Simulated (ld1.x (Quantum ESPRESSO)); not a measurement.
Which setting gave this result? (Po (Z = 84), TM)

Base potential:

- Element: Po
- Generator: ld1.x (Quantum ESPRESSO) 7.5
- Type: norm-conserving Troullier–Martins (Kleinman–Bylander form)
- Functional: PBE
- Relativity: scalar-relativistic
- Frozen core: [Xe] 4f14 5d10
- Valence charge: 6
- Reference configuration: 6s2 6p1 (charge +3)
- Partial waves: 6s (bound): rc 1.80 bohr; 6p (bound): rc 1.85 bohr; 6d channel at 0.3 Ry: rc 1.95 bohr
- Local potential: the d channel
- Core correction: a·sin(br)/r model core inside 1.50 bohr

Cutoffs, loose and tight: the cutoffs (Ry, on a coarse ladder) from which the occupation-weighted sum of valence levels, in a spherical-Bessel basis at the reference potential, stays within 10 and 1 mRy of its value at 400 Ry. They do not see the model core or the augmentation charge, which bear on the density cutoff. Test errors are all-electron minus pseudo excitation energies from the reference, over the configurations 6s2 6p4; 6s2 6p3; 6s2 6p2; 6s2 6p0; 6s1 6p4; 6s2 6p4.3; 6s1 6p5; variants that change the core or the reference have their own tests. The largest error is taken over the tests solved by every variant that gives reliable tests at all, those not shown here included: 6s1 6p4; 6s2 6p0; 6s2 6p2.

Only the scale of all radii but the core radius (base = 1) is moved (1 further runs of the sweep failed or gave no value and are left out):

```tsv
scale of all radii but the core radius (base = 1)	cutoff, loose	cutoff, tight	bound ghosts	largest test error (meV)
0.81	140 Ry	180 Ry	p, s	-97
0.92	45 Ry	100 Ry	s, p	-77
1.05	30 Ry	55 Ry	s, p	-73
1.16	30 Ry	50 Ry	s	-84
1.23	30 Ry	45 Ry	s	7 of 7 tests not solved or not reliable
1.33	21 Ry	35 Ry	none	-60
1.39	21 Ry	30 Ry	none	-52
```

One more run gave cutoff, loose: 35 Ry; cutoff, tight: 60 Ry; bound ghosts: s, p; largest test error (meV): -126. Which value of the scale of all radii but the core radius (base = 1) was used?

0.98. The tight cutoff moves one way along this sweep, from 180 Ry at 0.81 to 30 Ry at 1.39, which places the run between 0.92 and 1.05.

Run times: 9 timed runs behind this took 1.6 to 2.9 s of wall time each (median 1.6 s), on one thread (processor not recorded).
